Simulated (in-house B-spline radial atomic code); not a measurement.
The outermost shell (largest non-relativistic mean radius) with and without relativity; Dirac values are averaged over j. Computed with a B-spline radial code for spherical atoms: non-relativistic Hartree-Fock and Dirac-Hartree-Fock, averages of the configuration (point nuclei without relativity, finite nuclei with it).

```csv
ion,configuration,outermost shell,radius non-relativistic (bohr),radius Dirac (bohr),radius change (%),level non-relativistic (eV),level Dirac (eV),spin-orbit splitting (eV)
O,[He] 2s2 2p4,2p,1.2391,1.2391,-0.00099783,-16.767,-16.758,0.039202
Mg,[Ne] 3s2,3s,3.2529,3.248,-0.15211,-6.886,-6.8965,-
Mn,[Ar] 3d5 4s2,4s,3.3494,3.3153,-1.017,-6.840,-6.9231,-
Zn,[Ar] 3d10 4s2,4s,2.8977,2.8484,-1.7031,-7.960,-8.1263,-
Se,[Ar] 3d10 4s2 4p4,?,?,?,?,?,?,?
Nb,[Kr] 4d4 5s1,5s,4.2068,4.0509,-3.7068,-5.306,-5.5929,-
Sn,[Kr] 4d10 5s2 5p2,?,?,?,?,?,?,?
Gd,[Xe] 4f7 5d1 6s2,?,?,?,?,?,?,?
Tm,[Xe] 4f13 6s2,6s,4.5774,4.2785,-6.5297,-4.924,-5.2872,-
Db,[Rn] 5f14 6d3 7s2,7s,4.2608,3.2784,-23.057,-5.473,-8.0771,-
Cn,[Rn] 5f14 6d10 7s2,7s,3.6437,2.4988,-31.421,-6.481,-12.276,-
```

Fill in the row of Se.

outermost shell: 4p; radius non-relativistic (bohr): 2.3089; radius Dirac (bohr): 2.3017; radius change (%): -0.30853; level non-relativistic (eV): -10.681; level Dirac (eV): -10.653; spin-orbit splitting (eV): 0.41046.

Fill in the row of Sn.

outermost shell: 5p; radius non-relativistic (bohr): 3.2859; radius Dirac (bohr): 3.2627; radius change (%): -0.70549; level non-relativistic (eV): -6.764; level Dirac (eV): -6.7147; spin-orbit splitting (eV): 0.44.

Fill in the row of Gd.

outermost shell: 6s; radius non-relativistic (bohr): 4.554; radius Dirac (bohr): 4.276; radius change (%): -6.1046; level non-relativistic (eV): -5.033; level Dirac (eV): -5.4374.

Time and hardware: 22 timed runs behind this needed 0.03 to 2.6 s of wall time each (median 0.55 s), on one thread (processor not recorded).
